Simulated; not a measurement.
A set of 12 reactions (group exchange), with CCSD(T)/CBS values in kJ/mol:

| reaction | ΔE |
| --- | --- |
| `BrCBr` + `CBO` → `OBCCBr` + HBr | -31.0 |
| `NB(S)Cl` + `CC` → `CCB(N)S` + HCl | 77.9 |
| `FB[SiH3]` + `C=C[SiH2]O` → `O[SiH2]/C=C/[SiH3]` + `BF` | -27.0 |
| `C=C(F)[NH][AlH2]` + `C[BH][GeH3]` → `[AlH2][BH][GeH3]` + `C=C(F)NC` | 206.4 |
| `B[SiH2]B(C)[SiH3]` + CH₃SH → `B[SiH2]CS` + `CB[SiH3]` | 5.9 |
| `C[SiH2][Se]C#N` + `BC(C)(C)C` → `B[Se][SiH2]C` + `CC(C)(C)C#N` | -128.6 |
| `B/C=C/O[SiH3]` + `O=C=CS` → `BC=C=O` + `[SiH3]O/C=C\S` | -55.1 |
| `CCCCC` + `CC(C)(C)C` → `CCCCCC(C)(C)C` + CH₄ | -4.2 |
| `[NH2][AlH][BH]F` + CH₃NH₂ → `NCBF` + `[NH2][AlH2]` | -48.3 |
| `P[SiH2]CCl` + `C#C` → `C#C[SiH2]CCl` + PH₃ | -14.5 |
| `B[CH2][AlH2]` + `BNC` → `BNC[CH2][AlH2]` + BH₃ | 73.1 |
| `C=C[Se]CO` + `CCC[SiH2]O` → `C=C[Se][SiH2]O` + `CCCCO` | -78.4 |

Computed with an electronic-structure code on PBE0-D4/def2-TZVP structures; ΔE is electronic, products minus reactants. CCSD(T)/CBS is the MP2 limit (def2-TZVPP, def2-QZVPP) plus CCSD(T) − MP2 in def2-TZVPP, frozen cores. This one scheme is used for every species. Double bonds are as drawn, so ΔE can hold a change between cis and trans. Functionals use def2-TZVPP. B3LYP here is the variant with VWN-RPA as its local correlation; programs differ in this. For Br, Ge, Se outer-core shells are correlated without core-valence functions, which leaves a few kJ/mol of doubt a bond. Scalar relativity is left out up to krypton. One conformer a species, not always the lowest. Close contacts that the SMILES don't draw, and that count in the energies: Al···N 2.27 Å in `BNC[CH2][AlH2]`.

(1) Give the mean, mean absolute and largest difference (level minus CCSD(T)/CBS, kJ/mol) for: PBE-D4, r2SCAN-D4, ωB97X-V, ωB97M-V, B2PLYP, PBE, B3LYP, HF/def2-TZVPP, SCS-MP2/def2-TZVPP, CCSD/def2-TZVPP, CCSD(T)/def2-TZVPP, HF/def2-QZVPP, MP2/CBS(def2), CCSD/CBS(def2). (Estimate.)

The largest T1 diagnostic in the set is 0.017, for `BC=C=O` (customary mark 0.02).

CCSD(T)/CBS is a level of theory with its own doubt, and the functionals carry their triple-zeta basis error, so these figures describe this set and don't rank the functionals.

Results:

(1) The calculation gave: 
| level | mean | mean absolute | largest |
| --- | --- | --- | --- |
| PBE-D4 | 5.7 | 7.5 | 16.3 |
| r2SCAN-D4 | 3.2 | 4.3 | 9.4 |
| ωB97X-V | 0.6 | 2.8 | 5.0 |
| ωB97M-V | 0.8 | 2.9 | -7.3 |
| B2PLYP | 3.2 | 5.0 | 10.6 |
| PBE | 7.6 | 9.5 | 19.1 |
| B3LYP | 5.9 | 7.2 | 19.5 |
| HF/def2-TZVPP | -0.7 | 8.6 | 19.4 |
| SCS-MP2/def2-TZVPP | -0.4 | 4.5 | -9.3 |
| CCSD/def2-TZVPP | -0.3 | 1.9 | -5.2 |
| CCSD(T)/def2-TZVPP | -0.1 | 1.3 | -3.8 |
| HF/def2-QZVPP | -0.6 | 8.5 | 19.6 |
| MP2/CBS(def2) | -0.7 | 4.0 | 12.8 |
| CCSD/CBS(def2) | -0.2 | 1.3 | -3.5 |

Wall times of runs on species here (2 to 29 atoms): PBE-D4/def2-TZVPP single point (48 runs), 0.25 to 15 s each on 2 to 4 threads, plus one NVIDIA H100 GPU for 4 of the runs; B97M-V/def2-TZVPP single point (36 runs), 0.7 to 23 s each on 2 to 4 threads, plus one NVIDIA H100 GPU for 3 of the runs; PBE0-D4/def2-TZVP relaxation (48 runs), 0.65 s to 2.5 min each on 2 to 4 threads, plus one NVIDIA H100 GPU for 4 of the runs; CCSD(T)/def2-TZVPP single point (48 runs), 0.25 s to 18 min each on 2 to 4 threads, plus one NVIDIA H100 GPU for 5 of the runs. They ran on various AMD EPYC, Arm Neoverse and Intel Xeon processors (where recorded). Some hosts and some GPUs were shared, so the times are rough. The program was a development build.
